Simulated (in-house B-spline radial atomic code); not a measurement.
Orbital energies and mean radii along the 65-electron series, configuration [Kr] 4d10 4f14 5s2 5p3. The effective charge is n√(-2ε), a non-relativistic measure. Computed with a B-spline radial code for spherical atoms: Dirac-Hartree-Fock, average of the configuration, finite nuclei.

For ions that NIST doesn't list, the configuration is carried over from the isoelectronic series.

```json
{"ion": "Lr38+", "Z": "103", "energy of 4p3/2 (Eh)": "-101.91", "mean radius of 4p3/2 (bohr)": "0.29666", "energy of 4f7/2 (Eh)": "-70.084", "mean radius of 4f7/2 (bohr)": "0.28221", "effective charge of 4p3/2": "57.106"}
{"ion": "Rf39+", "Z": "104", "energy of 4p3/2 (Eh)": "-105.74", "mean radius of 4p3/2 (bohr)": "0.29251", "energy of 4f7/2 (Eh)": "-73.211", "mean radius of 4f7/2 (bohr)": "0.27765", "effective charge of 4p3/2": "58.168"}
{"ion": "Db40+", "Z": "105", "energy of 4p3/2 (Eh)": "-109.63", "mean radius of 4p3/2 (bohr)": "0.28846", "energy of 4f7/2 (Eh)": "-76.399", "mean radius of 4f7/2 (bohr)": "0.27324", "effective charge of 4p3/2": "59.231"}
{"ion": "Sg41+", "Z": "106", "energy of 4p3/2 (Eh)": "-113.6", "mean radius of 4p3/2 (bohr)": "0.28452", "energy of 4f7/2 (Eh)": "-79.648", "mean radius of 4f7/2 (bohr)": "0.26898", "effective charge of 4p3/2": "60.293"}
{"ion": "Bh42+", "Z": "107", "energy of 4p3/2 (Eh)": "-117.64", "mean radius of 4p3/2 (bohr)": "0.28067", "energy of 4f7/2 (Eh)": "-82.958", "mean radius of 4f7/2 (bohr)": "0.26485", "effective charge of 4p3/2": "61.356"}
{"ion": "Hs43+", "Z": "108", "energy of 4p3/2 (Eh)": "-121.75", "mean radius of 4p3/2 (bohr)": "0.27692", "energy of 4f7/2 (Eh)": "-86.33", "mean radius of 4f7/2 (bohr)": "0.26086", "effective charge of 4p3/2": "62.419"}
{"ion": "Mt44+", "Z": "109", "energy of 4p3/2 (Eh)": "-125.94", "mean radius of 4p3/2 (bohr)": "0.27325", "energy of 4f7/2 (Eh)": "-89.763", "mean radius of 4f7/2 (bohr)": "0.25699", "effective charge of 4p3/2": "63.482"}
{"ion": "Ds45+", "Z": "110", "energy of 4p3/2 (Eh)": "-130.19", "mean radius of 4p3/2 (bohr)": "0.26967", "energy of 4f7/2 (Eh)": "-93.256", "mean radius of 4f7/2 (bohr)": "0.25325", "effective charge of 4p3/2": "64.546"}
{"ion": "Rg46+", "Z": "111", "energy of 4p3/2 (Eh)": "-134.52", "mean radius of 4p3/2 (bohr)": "0.26618", "energy of 4f7/2 (Eh)": "-96.81", "mean radius of 4f7/2 (bohr)": "0.24961", "effective charge of 4p3/2": "65.61"}
{"ion": "Cn47+", "Z": "112", "energy of 4p3/2 (Eh)": "-138.92", "mean radius of 4p3/2 (bohr)": "0.26276", "energy of 4f7/2 (Eh)": "-100.43", "mean radius of 4f7/2 (bohr)": "0.24609", "effective charge of 4p3/2": "66.674"}
{"ion": "Fl49+", "Z": "114", "energy of 4p3/2 (Eh)": "-147.94", "mean radius of 4p3/2 (bohr)": "0.25617", "energy of 4f7/2 (Eh)": "-107.84", "mean radius of 4f7/2 (bohr)": "0.23935", "effective charge of 4p3/2": "68.804"}
{"ion": "Mc50+", "Z": "115", "energy of 4p3/2 (Eh)": "-152.55", "mean radius of 4p3/2 (bohr)": "0.25298", "energy of 4f7/2 (Eh)": "-111.63", "mean radius of 4f7/2 (bohr)": "0.23612", "effective charge of 4p3/2": "69.869"}
{"ion": "Lv51+", "Z": "116", "energy of 4p3/2 (Eh)": "-157.24", "mean radius of 4p3/2 (bohr)": "0.24986", "energy of 4f7/2 (Eh)": "-115.49", "mean radius of 4f7/2 (bohr)": "0.23298", "effective charge of 4p3/2": "70.935"}
{"ion": "Ts52+", "Z": "117", "energy of 4p3/2 (Eh)": "-162.01", "mean radius of 4p3/2 (bohr)": "0.24681", "energy of 4f7/2 (Eh)": "-119.41", "mean radius of 4f7/2 (bohr)": "0.22993", "effective charge of 4p3/2": "72.002"}
{"ion": "Og53+", "Z": "118", "energy of 4p3/2 (Eh)": "-166.84", "mean radius of 4p3/2 (bohr)": "0.24383", "energy of 4f7/2 (Eh)": "-123.38", "mean radius of 4f7/2 (bohr)": "0.22696", "effective charge of 4p3/2": "73.068"}
```

Problem. How does the screening of 4p3/2 change?

Solution. Z less the effective charge goes from 45.89 at Z = 103 to 44.93 at Z = 118.

Run times: 15 timed runs behind this took 0.67 to 1.7 s of wall time each (median 1.1 s), on one thread (processor not recorded).
